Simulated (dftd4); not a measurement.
C6H13, charge +1, singlet, geometry from GFN2-xTB (a state made from the parent by changing its charge); D4 for r2scan (dftd4).

Here is a job for dftd4.
```
$ dftd4 mol.xyz --func r2scan --charge 1 --json dftd4.json --noedisp

# file mol.xyz
19

C     -2.68553839     0.32747214     0.07489100
C     -1.40792700     0.38506938    -0.62675401
C     -0.44259839    -0.67273470    -0.60971474
C      0.20168605     0.23508956     0.50384375
C      1.67857842     0.52058965     0.20664098
C      2.51676723    -0.74611260     0.31022722
H     -2.70840184    -0.41807609     0.86674351
H     -3.41894016     0.02097921    -0.68203468
H     -3.02297345     1.29426897     0.44477559
H     -1.25055698     1.21106013    -1.31321881
H      0.20187877    -0.77017089    -1.47590578
H     -0.76864188    -1.63542649    -0.23299254
H      0.05103654    -0.26451498     1.46145091
H     -0.29043690     1.22369428     0.60711620
H      1.78764034     0.96450619    -0.78363911
H      2.03403421     1.24982363     0.93690453
H      2.23465583    -1.48416489    -0.43531127
H      2.42270983    -1.19313211     1.29631335
H      3.56218835    -0.49508757     0.15499300
```

Output, abridged:

```
                    ____  _____ _____     ____  _  _
      -------------|  _ \|  ___|_   _|---|  _ \| || |------------
     |             | | | | |_    | | ___ | | | | || |_           |
     |             | |_| |  _|   | ||___|| |_| |__   _|          |
     |             |____/|_|     |_|     |____/   |_|            |
     |             ===================================           |
     |            E. Caldeweyher, S. Ehlert & S. Grimme          |
     |          Mulliken Center for Theoretical Chemistry        |
     |                    University of Bonn                     |
      -----------------------------------------------------------

Rational (Becke-Johnson) damping: r2scan-D4-ATM
---------------------
  s6         1.0000
  s8         0.6019
  s9         1.0000
  a1         0.5156
  a2         5.7734
 alp        16.0000
--------------------

Dispersion energy:      -3.2563012495097E-03 Eh

[Info] JSON dump of results written to 'dftd4.json'
```
